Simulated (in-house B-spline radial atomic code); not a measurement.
Ionisation energies with and without relativity, with size and susceptibility from the Dirac run. Dirac energy differences include first-order Breit, QED and recoil terms. NIST's values go from ground level to ground level; the uncertainty of those that are theory runs from under 0.1 % in few-electron ions to several per cent in heavy many-electron ones. Computed with a B-spline radial code for spherical atoms: non-relativistic Hartree-Fock and Dirac-Hartree-Fock, averages of the configuration (point nuclei without relativity, finite nuclei with it).

For ions that NIST doesn't list, the configuration is carried over from the isoelectronic series.

| ion | configuration | configuration after | ionisation non-relativistic (eV) | ionisation Dirac Breit and QED (eV) | tabulated value (eV) | tabulated kind | radius at density 0.001 (bohr) | diamagnetic susceptibility (10⁻⁶ cm³/mol) |
| --- | --- | --- | --- | --- | --- | --- | --- | --- |
| Al2+ | [Ne] 3s1 | [He] 2s2 2p6 | 28.04 | 28.08 | 28.44764 | measured | 3.395 | -7.3908 |
| Sc2+ | [Ar] 3d1 | [Ne] 3s2 3p6 | 23.88 | 23.74 | 24.75684 | measured | 3.081 | -12.843 |
| Ge2+ | [Ar] 3d10 4s2 | [Ar] 3d10 4s1 | 31.73 | 32.19 | 34.0576 | measured | 3.468 | -15.697 |
| Mo2+ | [Kr] 4d4 | [Kr] 4d3 | 25.65 | 25.26 | 27.13 | semi-empirical | 3.575 | -24.65 |
| Rh2+ | [Kr] 4d7 | [Kr] 4d6 | 31.18 | 30.70 | 31.06 | semi-empirical | 3.38 | -24.129 |
| Ag2+ | [Kr] 4d9 | [Kr] 4d8 | ? | ? | ? | semi-empirical | ? | ? |
| Er2+ | [Xe] 4f12 | [Xe] 4f11 | 25.69 | 20.97 | 22.7 | semi-empirical | 3.298 | -28.928 |
| Hf2+ | [Xe] 4f14 5d2 | [Xe] 4f14 5d1 | ? | ? | ? | tabulated theory | ? | ? |
| W2+ | [Xe] 4f14 5d4 | [Xe] 4f14 5d3 | 24.90 | 23.97 | 26 | semi-empirical | 3.721 | -33.04 |
| Re2+ | [Xe] 4f14 5d5 | [Xe] 4f14 5d4 | 26.57 | 25.59 | 27 | tabulated theory | 3.682 | -33.298 |
| Bh2+ | [Rn] 5f14 6d4 7s1 | [Rn] 5f14 6d4 | ? | ? | ? | semi-empirical | ? | ? |
| Hs2+ | [Rn] 5f14 6d5 7s1 | [Rn] 5f14 6d4 7s1 | - | 26.97 | 29.3 | semi-empirical | 4.009 | -48.974 |
| Og2+ | [Rn] 5f14 6d10 7s2 7p4 | [Rn] 5f14 6d10 7s2 7p3 | 25.89 | 28.11 | - | - | 4.241 | -58.766 |

(1) Fill in the row of Ag2+.

(2) Fill in the row of Hf2+.

(3) Fill in the row of Bh2+.

Answers

(1) ionisation non-relativistic (eV): 34.85; ionisation Dirac Breit and QED (eV): 34.30; tabulated value (eV): 34.8; radius at density 0.001 (bohr): 3.248; diamagnetic susceptibility (10⁻⁶ cm³/mol): -23.452.

(2) ionisation non-relativistic (eV): 21.52; ionisation Dirac Breit and QED (eV): 20.70; tabulated value (eV): 22.55; radius at density 0.001 (bohr): 3.711; diamagnetic susceptibility (10⁻⁶ cm³/mol): -31.715.

(3) ionisation non-relativistic (eV): 19.69; ionisation Dirac Breit and QED (eV): 25.18; tabulated value (eV): 26.7; radius at density 0.001 (bohr): 4.065; diamagnetic susceptibility (10⁻⁶ cm³/mol): -48.804.

Run times: 51 timed runs behind this took 0.02 to 2.4 s of wall time each (median 0.7 s), on one thread (processor not recorded).
